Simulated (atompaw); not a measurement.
**Mn: PAW (atompaw) pseudisation with LDA (PW92), scalar-relativistic reference atom.**

- Element: manganese
- Generator: atompaw 4.2.0.5
- Type: PAW
- Functional: LDA (PW92)
- Relativity: scalar-relativistic
- Frozen core: [Ar]
- Valence charge: 7
- Reference configuration: 3d5 4s2 4p0
- Partial waves: 4s (bound): rc 2.00 bohr; 4s channel at 0.25 Ry: rc 2.85 bohr; 4p (bound, empty): rc 2.85 bohr; 4p channel at 4.2 Ry: rc 2.85 bohr; 3d (bound): rc 2.25 bohr; 3d channel at 3.75 Ry: rc 2.25 bohr
- Local potential: troulliermartins scheme with l = 3 at -0.5 Ry, radius 2.15 bohr
- Core correction: smooth core density matched at 2.85 bohr
- Augmentation charge: besselshape compensation charge, radius 2.75 bohr; PAW radius 2.85 bohr; waves and projectors: custom rrkj vanderbiltortho

All-electron outer shells of the reference configuration (LDA (PW92), scalar-relativistic, ld1.x):

| shell | level (eV) | outermost node (bohr) | outermost maximum (bohr) |
| --- | --- | --- | --- |
| 3s | -85.41 | 0.34 | 0.74 |
| 3p | -54.49 | 0.31 | 0.75 |
| 3d | -7.01 | – | 0.75 |
| 4s | -5.28 | 1.06 | 2.47 |
| 4p | -1.47 | 1.16 | 3.38 |

Q: Does the generator finish with these settings?

A: No. atompaw 4.2.0.5 stopped with "atompaw: The overlap operator has at least one negative eigenvalue!": the overlap operator built from these waves and projectors is not positive definite.

Cost: the atompaw run behind this lasted 4.5 s of wall time on one thread (processor not recorded).
